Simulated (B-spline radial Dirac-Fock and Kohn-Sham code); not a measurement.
# Fr⁵⁺: non-radiative channels of the M2 vacancy

System: the Fr⁵⁺ ion, configuration [Xe] 4f14 5d10 6s2 6p2.

Input file task.json (cfg lists n, l and occupation; rrms is the nuclear radius in fm):

```json
{"items": [{
  "Z": 87,
  "q": 5,
  "cfg": [[1, 0, 2], [2, 0, 2], [2, 1, 6], [3, 0, 2], [3, 1, 6], [3, 2, 10], [4, 0, 2], [4, 1, 6], [4, 2, 10], [4, 3, 14], [5, 0, 2], [5, 1, 6], [5, 2, 10], [6, 0, 2], [6, 1, 2]],
  "A": 223,
  "rrms": 5.6951,
  "do": ["binding", "quiet", "decay"],
  "holes": ["K", "L1", "L2", "L3", "M1", "M2", "M3", "M4", "M5", "N1", "N2", "N3", "N4", "N5", "N6", "N7"]
}]}
```

Command: `python xray_run.py task.json out`

These are calculated numbers from a radial finite-basis atomic code; the model is independent-particle radiative and Coulomb Auger rates from relativistic LDA hole-state orbitals, with Dirac-Fock energies. Kinetic energies are configuration averages from the vacuum level; the two-hole energies are estimated from single-hole states.

```tsv
transition	kinetic energy (eV)	width (meV)	share (%)
M2-M5N1	55.71	125	0.9
M2-M4N2	68.01	816	6.0
M2-M5N2	202.6	913	6.7
M2-M4N3	239.0	667	4.9
M2-M3N6	290.8	485	3.6
M2-M3N7	299.3	418	3.1
M2-M5N3	374.7	75.6	0.6
M2-M4N4	477.8	285	2.1
M2-M4N5	508.3	397	2.9
M2-M4N6	824.1	2560	18.7
M2-M4N7	830.1	4000	29.3
M2-M4O1	862.4	185	1.4
M2-M4O2	919.7	148	1.1
M2-M4O3	957.2	135	1.0
M2-M5N6	957.4	121	0.9
M2-M5N7	966.6	76.4	0.6
M2-M4O5	1049.5	73.7	0.5
M2-M5O2	1054.8	128	0.9
M2-N2N3	2369.5	142	1.0
M2-N2N4	2611.3	145	1.1
M2-N2N5	2637.8	229	1.7
M2-N2N6	2952.2	93.0	0.7
M2-N2N7	2958.0	154	1.1
M2-N6N7	3709.7	157	1.2
```

Coster-Kronig rates are the weakest part of this model and often come out 1.5 to 2.5 times too large. The listed channels hold 92 % of the non-radiative rate. Summed by principal shells, of 13.7 eV in all: MMN 80.5 %, MNN 9.2 %, MMO 7.3 %, MNO 2.1 %, MMP 0.6 %.
